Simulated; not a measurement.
Species: Tb4+. Configuration: [Xe] 4f7 (the NIST ground configuration). All-electron calculation, non-relativistic Kohn-Sham, RPBE, spin-polarised, spherical densities, point nucleus; open shells are filled with parallel spins first (spin-orbit coupling, left out, can overturn this in heavy ions); relativity is left out, which matters for an element this heavy. Program: a radial shooting solver on a logarithmic mesh with Libxc functionals.

Local quantities along the radius. ELF = 1/(1 + alpha^2) is the electron localisation function; alpha = (tau - tau_W)/tau_unif compares the Pauli kinetic energy density with that of the uniform gas (summed over spins); 4 pi r^2 rho is in e/bohr; r v_xc is r times the local exchange-correlation potential of spin up (hartree bohr); s = |grad rho|/(2 (3 pi^2)^(1/3) rho^(4/3)) is the reduced gradient.

| r (bohr) | ELF | alpha | 4 pi r^2 rho | r v_xc | s |
|---|---|---|---|---|---|
| 0.0008933 | 1.000 | 0.02153 | 1.747 | -0.08552 | 0.3763 |
| 0.001182 | 0.999 | 0.02264 | 2.946 | -0.1008 | 0.3810 |
| 0.001576 | 0.999 | 0.02425 | 4.978 | -0.1211 | 0.3875 |
| 0.002103 | 0.999 | 0.02659 | 8.270 | -0.1470 | 0.3962 |
| 0.002782 | 0.999 | 0.02996 | 13.26 | -0.1787 | 0.4078 |
| 0.00371 | 0.999 | 0.03528 | 20.90 | -0.2189 | 0.4240 |
| 0.004949 | 0.998 | 0.04388 | 31.67 | -0.2673 | 0.4463 |
| 0.006548 | 0.997 | 0.05819 | 45.10 | -0.3215 | 0.4760 |
| 0.008733 | 0.993 | 0.08549 | 60.62 | -0.3823 | 0.5180 |
| 0.01165 | 0.980 | 0.1418 | 74.56 | -0.4429 | 0.5746 |
| 0.01541 | 0.934 | 0.2652 | 82.22 | -0.4933 | 0.6416 |
| 0.02056 | 0.758 | 0.5658 | 81.33 | -0.5269 | 0.6973 |
| 0.02742 | 0.436 | 1.138 | 75.67 | -0.5414 | 0.6486 |
| 0.03628 | 0.327 | 1.433 | 76.85 | -0.5771 | 0.4323 |
| 0.04838 | 0.516 | 0.9686 | 92.72 | -0.7111 | 0.2757 |
| 0.06453 | 0.716 | 0.6296 | 110.8 | -0.8564 | 0.3285 |
| 0.08538 | 0.656 | 0.7236 | 107.7 | -0.9185 | 0.4474 |
| 0.1139 | 0.388 | 1.256 | 90.35 | -0.9072 | 0.4237 |
| 0.1519 | 0.462 | 1.079 | 92.54 | -1.034 | 0.2331 |
| 0.201 | 0.717 | 0.6287 | 99.34 | -1.218 | 0.3206 |
| 0.268 | 0.580 | 0.8501 | 70.18 | -1.178 | 0.5652 |
| 0.3546 | 0.232 | 1.817 | 43.92 | -1.053 | 0.3758 |
| 0.473 | 0.627 | 0.7716 | 50.88 | -1.361 | 0.1877 |
| 0.6309 | 0.716 | 0.6296 | 44.16 | -1.453 | 0.4504 |
| 0.8347 | 0.405 | 1.213 | 22.54 | -1.256 | 0.6690 |
| 1.113 | 0.365 | 1.320 | 12.49 | -1.143 | 0.5130 |
| 1.485 | 0.704 | 0.6485 | 8.207 | -1.129 | 0.6769 |
| 1.965 | 0.676 | 0.6928 | 3.207 | -0.8336 | 1.361 |
| 2.621 | 0.253 | 1.717 | 0.5431 | -0.6064 | 3.234 |
| 3.495 | 0.012 | 8.979 | 0.03389 | -0.3673 | 10.56 |
| 4.625 | 0.000 | 107.9 | 0.0006243 | -0.1045 | 49.93 |

On this mesh the ELF has minima near r = 0.036, 0.13, 0.35, 0.96 bohr, which separate the shells, and maxima near 0.074 (0.72), 0.23 (0.72), 0.55 (0.74), 1.7 (0.74).

Self-consistent cycle (total energy in hartree, residual of the potential): 1: -11214.47845, 1e+01; 2: -11224.02176, 6e+00; 3: -11226.82032, 7e-01; 4: -11226.81738, 8e-01; 5: -11226.89503, 7e-02; 6: -11226.89552, 1e-02; 7: -11226.89554, 6e-03; 8: -11226.89555, 2e-03; 9: -11226.89555, 6e-05; 10: -11226.89555, 3e-05; 11: -11226.89555, 9e-06; 12: -11226.89555, 3e-07; 13: -11226.89555, 1e-08.

The run behind this needed 0.21 s of wall time on one thread of Arm Neoverse V2. The host was shared with other jobs.
